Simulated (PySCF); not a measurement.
# Rotational lines of CaAt⁺

Lines J+1 ← J of the vibrational ground state, computed from RHF-CCSD(T) constants of CaAt⁺, ¹Σ⁺ (singlet), closed shell (Ca def2-SVP, At def2-SVP with ECP60; scalar-relativistic core potentials (PySCF 2.14); masses 39.9626 and 209.9871 u), in MHz:

| J | ν (MHz) |
| --- | --- |
| 0 | 3679.6 |
| 1 | 7359.2 |
| 2 | 11038.8 |
| 3 | 14718.4 |
| 4 | 18397.9 |

Find B0 and the effective bond length r0; with αe = 0.000193 cm⁻¹, find Re.

ν = 2B0(J+1) − 4D(J+1)³ gives B0 = 0.061370 cm⁻¹. With the reduced mass μred = 33.573 u, r0 = √(16.8576/(μred·B0)) (u, cm⁻¹, Å) = 2.8604 Å. Be = B0 + αe/2 = 0.061467 cm⁻¹ gives Re = 2.858 Å.

Correlated steps freeze 9 core orbitals. Spin–orbit coupling is left out, which matters for elements this heavy, above all for dissociation energies.
